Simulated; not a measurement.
Species: Eu3+. Configuration: [Xe] 4f6 (the NIST ground configuration).

Calculated with a radial shooting solver on a logarithmic mesh with Libxc functionals: scalar-relativistic Kohn-Sham, PBE, spin-polarised, spherical densities, point nucleus; open shells are filled with parallel spins first (spin-orbit coupling, left out, can overturn this in heavy ions).

Energy parts (hartree):
| part | energy |
|---|---|
| total | -10842.7851 |
| kinetic | 11617.4543 |
| electron-nucleus | -26362.3364 |
| Hartree | 4143.4126 |
| exchange-correlation | -241.3157 |

Orbitals (lengths in bohr, moments of r in powers of bohr):
\begin{tabular}{lrrr}
orbital & occ. & eigenvalue (hartree) & <1/r> \\ \hline
1s down & 1 & -1778.738 & 70.24 \\
1s up & 1 & -1778.738 & 70.24 \\
2s up & 1 & -293.0424 & 16.28 \\
2s down & 1 & -293.0411 & 16.28 \\
2p up & 3 & -261.1936 & 15.23 \\
2p down & 3 & -261.1927 & 15.23 \\
3s up & 1 & -65.43197 & 5.961 \\
3s down & 1 & -65.35280 & 5.967 \\
3p up & 3 & -55.52222 & 5.611 \\
3p down & 3 & -55.44343 & 5.617 \\
3d up & 5 & -42.27129 & 5.325 \\
3d down & 5 & -42.21084 & 5.330 \\
4s up & 1 & -13.99149 & 2.510 \\
4s down & 1 & -13.80062 & 2.509 \\
4p up & 3 & -10.72771 & 2.309 \\
4p down & 3 & -10.53770 & 2.308 \\
4d up & 5 & -6.18077 & 2.033 \\
4d down & 5 & -5.99225 & 2.030 \\
5s up & 1 & -2.71753 & 0.9883 \\
5s down & 1 & -2.61764 & 0.9699 \\
5p up & 3 & -1.90116 & 0.8462 \\
5p down & 3 & -1.82699 & 0.8264 \\
4f up & 6 & -1.27767 & 1.496 \\
4f down & 0 & -1.10949 & 1.460 \\
\end{tabular}

The highest occupied level is 4f up at -34.767 eV. For comparison, the ionisation energy in NIST's Atomic Spectra Database is 42.9 eV (semi-empirical). In exact Kohn-Sham theory the highest level is minus the ionisation energy, but local and semilocal functionals leave it too shallow, through self-interaction and a potential that decays too fast; potentials with the right tail come closer. The density falls to 0.001 e/bohr^3 at r = 3.28 bohr.

The run behind this needed 0.2 s (wall time) on one thread (processor not recorded).
